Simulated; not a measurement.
Reaction (formal exchange of groups at the Sn–B bond): `C[B](C)[SnH3]` + `CC(=N)O` → `N=C(O)[CH2][SnH3]` + `CBC`

Gas-phase electronic energies from the program, PBE0-D4/def2-TZVP geometries. CCSD(T)/CBS is the MP2 limit (def2-TZVPP, def2-QZVPP) plus CCSD(T) − MP2 in def2-TZVPP, frozen cores. DFT in def2-TZVPP. def2 core potentials past Kr. For Sn outer-core shells are correlated without core-valence functions, which leaves a few kJ/mol of doubt a bond. One conformer a species, not always the lowest.

| level | ΔE (kJ/mol) |
| --- | --- |
| r2SCAN-D4 | 12.4 |
| SCS-MP2/def2-TZVPP | 4.4 |

Task: What does CCSD(T)/CBS give? (Estimate.)

Result: The calculation gave: +10.4 kJ/mol. The listed levels differ from it by 2.0, -6.0 kJ/mol.

Largest T1 diagnostic among the species: 0.013.

CCSD(T)/CBS has its own doubt, a few kJ/mol and more with outer-core shells, so smaller differences from it don't rank the levels.

Wall-clock times of runs on species here: CCSD(T)/def2-TZVPP single point (4 runs), 39 s to 4 min each. They ran on 2 to 4 threads of various Arm Neoverse and Intel Xeon processors (where recorded). Some shared hosts; development build.
